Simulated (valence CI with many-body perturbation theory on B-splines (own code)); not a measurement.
## Cf33+: what the settings do

Calculated by valence CI with perturbative core correlation (CI+MBPT): five valence electrons over a frozen Dirac-Fock core [Kr] 4d10 4f14, a basis of 6 s, 6 p, 5 d, 3 f, 1 g functions for each j, with the one-electron correlation potential Σ1 (screened to all orders), the two-electron term Σ2, the three-electron term Σ3, Breit, model QED; selected single and double excitations, second order for the rest, scaled by the run's own slope (own B-spline code, finite nucleus).

The last digits are not significant, and no measured levels were compared; by estimate large intervals hold to a few tenths of a per cent, small ones and those within an open d or f shell to about a per cent. The list stops below the first excitations out of the core.

The reference run has the lowest level (5s^2 5p1/2^2 5p3/2) J=3/2 and an ionisation energy of 1115.65 eV. Its largest variational space holds 10000 state functions.

Levels are named by their leading jj configuration (3d3/2^4 stands for four electrons in 3d with j = 3/2), which in mixed levels can hold well under half, so a name can repeat and another be missing.

Changed runs:
A. orbitals per symmetry with explicit Σ2 and valence Breit (the others get mean screening factors) 5 → 4
B. screening of Σ1 on → off
C. core polarisation of operators on → off
D. scale of Σ1 1 → 0 (bad on purpose)

Excitation energies of the reference run in cm⁻¹, and shifts in cm⁻¹:

```
                     Level  Reference       A      B  C       D
(5s^2 5p1/2 5p3/2^2) J=3/2     823654     +33   +944  0   -6074
(5s^2 5p1/2 5p3/2^2) J=5/2     853328     +36   +943  0   -6086
(5s^2 5p1/2 5p3/2^2) J=1/2     891826     +41   +945  0   -6116
(5s^2 5p1/2^2 5d3/2) J=3/2     994162     +22   +451  0   -2359
(5s^2 5p1/2^2 5d5/2) J=5/2    1182690     +37   +604  0   -3685
(5s 5p1/2^2 5p3/2^2) J=5/2    1469880     +34  +1018  0   -6162
(5s 5p1/2^2 5p3/2^2) J=1/2    1551250     +41  +1034  0   -6290
(5s 5p1/2^2 5p3/2^2) J=3/2    1558950     +39  +1040  0   -6322
      (5s^2 5p3/2^3) J=3/2    1721350     +72  +1888  0  -12179
    Ionisation energy (eV)    1115.65  +0.017  +0.22  0   -2.30
```

No effect on these energies: C.

Run times: 5 timed runs behind this took 64 to 69 s of wall time each (median 66 s), on one thread of Arm Neoverse V2. The hosts were shared with other jobs, which can slow a run.
